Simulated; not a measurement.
`CC[O][GaH][F]` + `C=C[B](C)[InH2]` → `C=C[B](C)[GaH][F]` + `CC[O][InH2]`  (redistribution)

Isolated molecules relaxed with PBE0-D4/def2-TZVP; ΔE leaves out vibrations. CCSD(T)/CBS is the MP2 limit (def2-TZVPP, def2-QZVPP) plus CCSD(T) − MP2 in def2-TZVPP, frozen cores. Functionals use def2-TZVPP. HSE06 is defined as in plane-wave codes. def2 core potentials past Kr. For Ga, In outer-core shells are correlated without core-valence functions, which leaves a few kJ/mol of doubt a bond. Scalar relativity is left out up to krypton. Each species was taken in one conformer, which may not be the lowest.

```csv
level,ΔE (kcal/mol)
r2SCAN-D4,6.7
HSE06-D4,6.9
BHLYP,7.7
CCSD/def2-TZVPP,9.6
```

**Question.** What does CCSD(T)/CBS give? (Estimate.)

**Answer.** The calculation gave: +6.7 kcal/mol. The listed levels differ from it by 0.0, 0.2, 1.0, 2.9 kcal/mol.

Largest T1 diagnostic among the species: 0.016.

From BLYP to BHLYP (50 % exact exchange), in def2-TZVPP and without D4, ΔE moves by +3.2 kcal/mol. Leaving LDA and LC-ωPBE aside and taking each functional with its dispersion term where it has one, the values, not all of them listed here, spread over 4.3 kcal/mol, from BLYP-D4 to PBE-QIDH. LDA lies +1.1 kcal/mol from PBE without D4. At CCSD(T), def2-SVP lies +3.3 kcal/mol from the extrapolated value and def2-TZVPP +2.6 kcal/mol.

CCSD(T)/CBS has its own doubt, a few kJ/mol and more with outer-core shells, so smaller differences from it don't rank the levels.

Wall-clock times of runs on species here (11 to 13 atoms): BLYP-D4/def2-TZVPP single point (4 runs), 1.2 to 7.5 s each on 2 to 4 threads, plus one NVIDIA H100 GPU for one of the runs; PBE0-D4/def2-TZVP vibrational analysis (4 runs), 91 s to 5.3 min each on 2 to 4 threads, plus one NVIDIA H100 GPU for one of the runs. They ran on various AMD EPYC and Arm Neoverse processors (where recorded). Some hosts and some GPUs were shared with other jobs. The program was a development build.
